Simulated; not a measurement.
All-electron atom: the berkelium ion Bk3+ in [Xe] 4f14 5d10 5f(up 4.5, down 4.5) 6p6 6s(up 0.5, down 0.5) (fractional occupations, a model configuration). Method: scalar-relativistic Kohn-Sham, r2SCAN, spin-polarised, spherical densities, finite nucleus; meta-GGA in the generalised Kohn-Sham scheme; Fermi nuclear charge, rms radius 5.82 fm (estimated from 0.836 A^(1/3) + 0.57 fm); computed with a radial shooting solver on a logarithmic mesh with Libxc functionals.

Unscreened Slater integrals over Kohn-Sham orbitals (eV). They are taken over the spin-up orbitals.

integral,value
"F0(5f,5f)",21.234
"F2(5f,5f)",10.492
"F4(5f,5f)",6.8273
"F6(5f,5f)",5.0034
"F0(5f,6p)",16.964
"F2(5f,6p)",7.5307
"G2(5f,6p)",4.9707
"G4(5f,6p)",3.6701
"F0(5f,6s)",19.470
"G3(5f,6s)",6.1089
"F0(6p,6p)",15.069
"F2(6p,6p)",8.2783
"F0(6p,6s)",16.437
"G1(6p,6s)",10.215
"F0(6s,6s)",18.479

Derived for the open shells (J is the average intra-shell exchange parameter used in DFT+U). 5f: F4/F2 = 0.651, F6/F2 = 0.477, J = (286 F2 + 195 F4 + 250 F6)/6435 = 0.8676 eV.

Time and hardware: the calculation behind this took 0.39 s (wall time) on one thread (processor not recorded).
